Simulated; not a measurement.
Species: Hs3+. Configuration: [Rn] 5f14 6d3 7s1 7d1 (not the ground configuration).

Method: Dirac Kohn-Sham, HCTH/407, spin-unpolarised, spherical densities, finite nucleus; open shells fill j = l - 1/2 first; Fermi nuclear charge, rms radius 5.97 fm (estimated from 0.836 A^(1/3) + 0.57 fm); computed with a radial shooting solver on a logarithmic mesh with Libxc functionals.

Energy parts (hartree):
part                        energy
total                  -42877.6281
kinetic                 58847.3588
electron-nucleus      -116415.6099
Hartree                 15361.7478
exchange-correlation     -671.1248

Orbitals (lengths in bohr, moments of r in powers of bohr; <r^-3> diverges for s and p1/2; r(max) is where P^2 peaks; r(90%) holds 90 % of the orbital's charge):
| orbital | occ. | eigenvalue (hartree) | r(max) | <r^-3> | r(90%) | small-component weight |
|---|---|---|---|---|---|---|
| 1s1/2 | 2 | -6374.818 | 0.005814 | - | 0.0199 | 1.87e-01 |
| 2s1/2 | 2 | -1274.157 | 0.03716 | - | 0.0695 | 4.58e-02 |
| 2p1/2 | 2 | -1239.562 | 0.02481 | - | 0.0589 | 4.64e-02 |
| 2p3/2 | 4 | -915.1073 | 0.03611 | 64360 | 0.0759 | 3.60e-02 |
| 3s1/2 | 2 | -338.8043 | 0.1064 | - | 0.169 | 1.61e-02 |
| 3p1/2 | 2 | -322.0357 | 0.09708 | - | 0.161 | 1.61e-02 |
| 3p3/2 | 4 | -244.2216 | 0.1191 | 17190 | 0.192 | 1.30e-02 |
| 3d3/2 | 4 | -217.8380 | 0.09025 | 3110 | 0.170 | 1.29e-02 |
| 3d5/2 | 6 | -203.9115 | 0.09575 | 2136 | 0.178 | 1.23e-02 |
| 4s1/2 | 2 | -95.57008 | 0.2355 | - | 0.351 | 6.19e-03 |
| 4p1/2 | 2 | -87.46734 | 0.2299 | - | 0.349 | 6.12e-03 |
| 4p3/2 | 4 | -65.60415 | 0.2705 | 4950 | 0.407 | 4.92e-03 |
| 4d3/2 | 4 | -52.91315 | 0.2565 | 870.4 | 0.404 | 4.70e-03 |
| 4d5/2 | 6 | -49.24083 | 0.2672 | 577.3 | 0.420 | 4.44e-03 |
| 4f5/2 | 6 | -32.52243 | 0.2195 | 155.2 | 0.404 | 4.09e-03 |
| 4f7/2 | 8 | -31.45749 | 0.2241 | 141.5 | 0.412 | 3.99e-03 |
| 5s1/2 | 2 | -24.74371 | 0.4717 | - | 0.687 | 2.29e-03 |
| 5p1/2 | 2 | -21.20050 | 0.4773 | - | 0.706 | 2.18e-03 |
| 5p3/2 | 4 | -15.12611 | 0.5553 | 1366 | 0.825 | 1.70e-03 |
| 5d3/2 | 4 | -9.94815 | 0.5777 | 213.4 | 0.898 | 1.46e-03 |
| 5d5/2 | 6 | -9.06966 | 0.6006 | 138.3 | 0.936 | 1.36e-03 |
| 5f5/2 | 6 | -3.08348 | 0.6625 | 25.41 | 1.20 | 9.23e-04 |
| 5f7/2 | 8 | -2.91582 | 0.6761 | 22.66 | 1.23 | 8.84e-04 |
| 6s1/2 | 2 | -5.22770 | 0.9540 | - | 1.44 | 6.31e-04 |
| 6p1/2 | 2 | -4.02488 | 1.010 | - | 1.57 | 5.43e-04 |
| 6p3/2 | 4 | -2.86383 | 1.207 | 246.1 | 1.89 | 3.75e-04 |
| 6d3/2 | 3 | -1.48911 | 1.464 | 25.16 | 2.48 | 2.24e-04 |
| 6d5/2 | 0 | -1.38796 | 1.538 | 15.79 | 2.61 | 2.02e-04 |
| 7s1/2 | 1 | -1.35274 | 2.120 | - | 3.27 | 1.33e-04 |
| 7d3/2 | 1 | -0.54623 | 3.912 | 4.128 | 6.05 | 4.42e-05 |
| 7d5/2 | 0 | -0.52916 | 4.056 | 2.746 | 6.24 | 4.21e-05 |

The highest occupied level is 7d3/2 at -14.864 eV. The configuration is held as typed, so some empty levels lie below it. Summed over all electrons, <r^2> = 69.37 bohr^2, which gives a Langevin (diamagnetic) susceptibility term of -54.9 x 10^-6 cm^3/mol.

Run time: the calculation behind this took 0.3 s of wall time on one thread (processor not recorded).
